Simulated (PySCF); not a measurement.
**Substituent chemical shifts**

Parent skeleton `[CH2:1]=[CH:2][S:3][SiH2:4][SH:5]`; one hydrogen on atom 4 is replaced by X. Hydrogens on one atom are averaged.

[PySCF: geometry: GFN2-xTB; shielding tensors at PBE0/pcSseg-1 (GIAO); one computed conformer; equivalent nuclei averaged; in vacuum; relativity neglected]

Shifts are taken against calculated references (same method and geometry level): 13C (σ = 186.93 ppm), 29Si (σ = 349.16 ppm), 1H (σ = 31.72 ppm) vs TMS; 33S (σ = 503.73 ppm) against CS2.

Parent (X = H): C1 123.2, C2 134.6, S3 -88.4, Si4 -16.5, S5 -283.3, H(C1) 5.72, H(C2) 5.90, H(Si4) 5.50, H(S5) 0.26 ppm. Effects are Δδ = δ(X) − δ(H), positive for deshielding.

(1) Give Δδ (ppm) for X = CH2CF3, CN, CH2SiH3, NMe2, NHSiH3, NHCH3.

(2) Which position responds most, and to which substituents?

Answers

(1) 
| X | SMILES | C1 | C2 | S3 | Si4 | S5 | H(C1) | H(C2) | H(Si4) | H(S5) |
| --- | --- | --- | --- | --- | --- | --- | --- | --- | --- | --- |
| CH2CF3 | C=CS[Si@@H](S)CC(F)(F)F | +2.1 | -1.3 | +25.8 | +26.2 | +64.1 | +0.12 | +0.25 | +0.51 | +0.88 |
| CN | C=CS[Si@@H](S)C#N | +2.6 | -2.2 | +27.0 | -9.6 | +41.3 | +0.17 | +0.25 | +0.04 | +0.55 |
| CH2SiH3 | C=CS[Si@@H](S)C[SiH3] | +0.6 | +0.2 | +51.8 | +20.6 | +89.1 | +0.05 | +0.24 | +0.10 | +0.27 |
| NMe2 | C=CS[Si@@H](S)N(C)C | -0.2 | +0.6 | +42.3 | +11.4 | +88.1 | -0.05 | +0.26 | +0.62 | +0.66 |
| NHSiH3 | C=CS[Si@@H](S)N[SiH3] | -0.2 | +0.1 | +71.8 | +18.7 | +97.7 | +0.06 | +0.71 | +0.43 | +0.28 |
| NHCH3 | C=CS[Si@@H](S)NC | -1.8 | +1.3 | +45.0 | +13.5 | +76.0 | -0.12 | +0.39 | +0.38 | +0.59 |

(2) S5: from +41.3 ppm with CN to +97.7 ppm with NHSiH3.

Time and hardware: 7 timed runs behind this (PBE0/pcSseg-1 NMR shielding; inputs of 11 to 19 atoms) needed 23 to 91 s of wall time each (median 61 s), on one thread of Arm Neoverse N1. The hosts were shared with other jobs.
